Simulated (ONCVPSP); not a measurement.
An odd input for ONCVPSP 4.0.1 (selenium)

Command:

```bash
oncvpsp.x < Se.dat > Se.out
```

Input:

```
# ATOM AND REFERENCE CONFIGURATION
# atsym  z   nc   nv     iexc    psfile
  Se 34.00    6    2  -001012      upf
#
#   n    l    f
    1    0    2.00
    2    0    2.00
    2    1    6.00
    3    0    2.00
    3    1    6.00
    3    2   10.00
    4    0    1.75
    4    1    4.25
#
# PSEUDOPOTENTIAL AND OPTIMIZATION
# lmax
    1
#
#   l,   rc,      ep,       ncon, nbas, qcut
    0    1.45    0.00    4    9    3.80
    1    1.45    0.00    4    7    6.30
#
# LOCAL POTENTIAL
# lloc, lpopt,  rc(5),   dvloc0
    4    5    0.95    0.00
#
# VANDERBILT-KLEINMAN-BYLANDER PROJECTORs
# l, nproj, debl
    0    2    1.70
    1    2    0.60
#
# MODEL CORE CHARGE
# icmod, fcfact, rcfact
    3    2.75    1.20
#
# LOG DERIVATIVE ANALYSIS
# epsh1, epsh2, depsh
    5.00   -2.00    0.02
#
# OUTPUT GRID
# rlmax, drl
    6.00    0.01
#
# TEST CONFIGURATIONS
# ncnf
    4
# nvcnf
#   n    l    f
    2
    4    0    2.00
    4    1    4.00
#
    2
    4    0    2.00
    4    1    3.00
#
    2
    4    0    2.00
    4    1    2.00
#
    2
    4    0    1.00
    4    1    5.00
#
```

This is an input that runs to its end, with one change: epsh1 and epsh2 swapped. The unchanged file is no sound one. Note: ghosts flagged at negative energy: p at -110.2 eV; GHOST(+) flagged for s at 8.2 eV. A true bound ghost makes a file unfit for plane-wave use.

Task: How does the run end?

Result: The program refuses the input: "test_data: must have epsh2 > epsh1".

```
ONCVPSP  (Optimized Norm-Conservinng Vanderbilt PSeudopotential)
scalar-relativistic version 4.0.1

test_data: must have epsh2 > epsh1
ERROR: test_data found   1 ERROR; stopping
```
